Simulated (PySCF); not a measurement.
**33S chemical shifts**

One conformer, in vacuum, non-relativistic Hamiltonian, equivalent nuclei averaged. GFN2-xTB geometry; shielding tensors at PBE0/pcSseg-1 (GIAO); PySCF.

Shieldings were converted by a linear fit to measured shifts: 33S (scatter 33.3 ppm rms vs sulfate, solution or neat liquid). Occasional misses reach two or three times the rms, and more in compound classes unlike the fitted ones.

Q: Give the 33S shifts of `C/C=C1/SC[SiH2]S1`.

A: 
```
                                        compound                                       environment  δ (ppm)
[CH3:1]/[CH:2]=[C:3]1/[S:4][CH2:5][SiH2:6][S:7]1                                S4: sulfide sulfur     -219
[CH3:1]/[CH:2]=[C:3]1/[S:4][CH2:5][SiH2:6][S:7]1  S7: sulfur bonded to C, Si, in a 5-membered ring     -388
```

Q: Order these by 33S shift, lowest first.
A. F/C([SiH3])=P\c1ccsc1
B. FC(F)(F)[C@@H]1CCCCSC1
C. CS(=O)(=O)N([SiH3])S(C)(=O)=O
D. CC(C)[C@@](C)(F)S(=O)(=O)Cl
E. CC1=C([SiH3])C[P@](C)(=S)C1

A: E (-521 ppm, sulfur bonded to P), B (-333 ppm, sulfide sulfur), A (-78 ppm, aromatic ring sulfur), C (-37 ppm, sulfonyl sulfur), D (37 ppm, sulfonyl sulfur).

Time and hardware: 6 timed runs behind this (PBE0/pcSseg-1 NMR shielding; inputs of 15 to 22 atoms) took 55 s to 2.7 min of wall time each (median 74 s), on one thread of Arm Neoverse N1 or Arm Neoverse V1 (where recorded). Some hosts were shared with other jobs.
